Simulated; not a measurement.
Values are calculated unless marked as measured or tabulated.
Isoelectronic series with 81 electrons, all held in the configuration [Hg] 6p1, which need not be the ground one along the series. Level of theory: scalar-relativistic Kohn-Sham, PBE, spin-unpolarised, spherical densities, finite nucleus; Fermi nuclear charge, rms radius of each element as measured or else 0.836 A^(1/3) + 0.57 fm (a radial shooting solver on a logarithmic mesh with Libxc functionals). Total energies (hartree) and mean radii <r> (bohr):

ion    E (hartree)      6p      6s      5d      5p
Np12+  -28712.7620   1.438   1.272  0.8298  0.7253
Cm15+  -31137.1100   1.294   1.153  0.7634  0.6774
Es18+  -33694.7660   1.181   1.055  0.7081  0.6354
No21+  -36392.1045   1.087  0.9736  0.6610  0.5983
Db24+  -39236.7064   1.009  0.9033  0.6202  0.5652
Hs27+  -42238.6019  0.9419  0.8420  0.5845  0.5355
Rg30+  -45405.5438  0.8836  0.7878  0.5530  0.5086
Fl33+  -48751.6992  0.8324  0.7393  0.5247  0.4841
Ts36+  -52291.5846  0.7868  0.6955  0.4994  0.4618

Timing: 9 timed runs behind this needed 0.15 to 0.16 s of wall time each (median 0.15 s), on one thread (processor not recorded).
